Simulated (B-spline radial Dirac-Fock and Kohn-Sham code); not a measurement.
**Energy-loss ionisation edge O3 of Mc**

System: the Mc atom, configuration [Rn] 5f14 6d10 7s2 7p3 (predicted ground configuration). Method: the first Born approximation with generalised oscillator strengths from a Dirac-Hartree-Slater potential (longitudinal and transverse terms; continuum final states only, so no white lines or fine structure). Computed with an atomic code on a B-spline grid. The edge is taken at 532.3 eV (orbital energy of the model).

Generalised oscillator strength df/dE of the whole subshell in 10⁻³ per eV, against momentum transfer:

```csv
q (1/a₀),10 eV above,15 eV above,100 eV above,200 eV above
0.0400,1.63,1.63,1.36,1.16
0.0527,1.63,1.63,1.36,1.16
0.0695,1.63,1.63,1.36,1.16
0.0916,1.63,1.63,1.36,1.16
0.121,1.63,1.63,1.36,1.16
0.159,1.63,1.63,1.36,1.16
0.210,1.63,1.63,1.37,1.16
0.277,1.64,1.64,1.37,1.17
0.365,1.64,1.64,1.37,1.17
0.481,1.65,1.65,1.37,1.17
0.634,1.67,1.67,1.38,1.18
0.836,1.70,1.69,1.40,1.18
1.10,1.76,1.75,1.45,1.20
1.45,1.88,1.86,1.56,1.23
1.91,2.09,2.08,1.83,1.29
2.52,2.45,2.47,2.45,1.43
3.33,2.83,2.97,3.66,1.76
4.39,2.73,3.07,5.16,2.39
5.78,1.73,2.14,5.35,2.81
7.62,0.712,0.939,3.39,2.08
10.0,0.270,0.344,1.29,0.933
13.2,0.0314,0.0441,0.232,0.199
17.5,0.00279,0.00290,0.0182,0.0174
23.0,0.00125,0.00143,0.00379,0.00379
30.3,0.000320,0.000423,0.000839,0.000885
40.0,6.02e-05,8.07e-05,0.000101,0.000117
```

As q goes to zero the values tend to the optical oscillator strength. At 200 eV above the edge the largest value on this grid is at q = 5.78 per a₀; a free electron at rest would take up the loss of 732 eV at q = 7.34 per a₀, where the Bethe ridge forms once the loss is well above the edge energy.
